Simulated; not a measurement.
Total energies of MnCl tetracyanoporphyrin (C24H8ClMnN8) from the program at B97M-V/def2-SVP, gas phase (1 Eh = 27.2114 eV = 2625.5 kJ/mol). The reference geometry is relaxed at r2SCAN-D4/def2-SVP.

```tsv
state	geometry	energy (Eh)
charge 0 quintet	reference	-2967.02629
charge 1 sextet	reference	-2966.72116
charge 0 triplet	relaxed at r2SCAN-D4/def2-SVP	-2967.00501
free N atom (quartet)	–	-54.53170
free C atom (triplet)	–	-37.81214
free H atom (doublet)	–	-0.49788
free Mn atom (sextet)	–	-1150.55357
free Cl atom (doublet)	–	-459.86850
```

Single mean-field runs in def2-SVP are fitted with def2-universal-jkfit.

Other spin states of the ions weren't run at this level and may lie lower.

Work out the vertical ionisation energy to the sextet.

E(charge 1 sextet) − E(charge 0 quintet) = -2966.72116 − (-2967.02629) = 0.30513 Eh = 8.30 eV. For comparison, −ε of the highest occupied level of the spin that leaves is 6.71 eV at this level, 1.59 eV less.

Which of the charge 0 states is lowest, and how far above it are the others?

The quintet. triplet: -2967.00501 − (-2967.02629) = 0.02128 Eh = 55.9 kJ/mol.

What is the binding energy per atom against free atoms?

Atoms: 8 × (-54.53170) + 24 × (-37.81214) + 8 × (-0.49788) + 1 × (-1150.55357) + 1 × (-459.86850) = -2958.15007 Eh. Binding: -2958.15007 − (-2967.02629) = 8.87622 Eh = 241.53 eV, or 5.75 eV for each of 42 atoms (no zero-point energy, no counterpoise term).

At B97M-V/def2-SVP an occupied level of the charge 1 sextet lies above an empty one of the other spin, so a lower spin may lie lower. At B97M-V/def2-SVP the gap within one spin of the charge 1 sextet nearly closes, so an electron or hole may be smeared out by delocalisation error. At B97M-V/def2-SVP the highest occupied level of the quintet has α spin (-6.00 eV), and emptying it gives a quartet, which wasn't run; the ionisation energy to the sextet shown is then probably not the lowest one.

Timing: 3 timed runs behind this (B97M-V/def2-SVP single point; inputs of 42 atoms) needed 12 to 49 s of wall time each, on one NVIDIA H100 GPU, with 2 threads of AMD EPYC 7R13. Launch command: `dft run in.yaml --threads 2 --pin off --events-out ev --progress --plain --max-ram 22528MiB --backend cuda --devices 0, --max-vram 18GiB`. The hosts and some GPUs were shared, so the times are rough. The program was a development build.
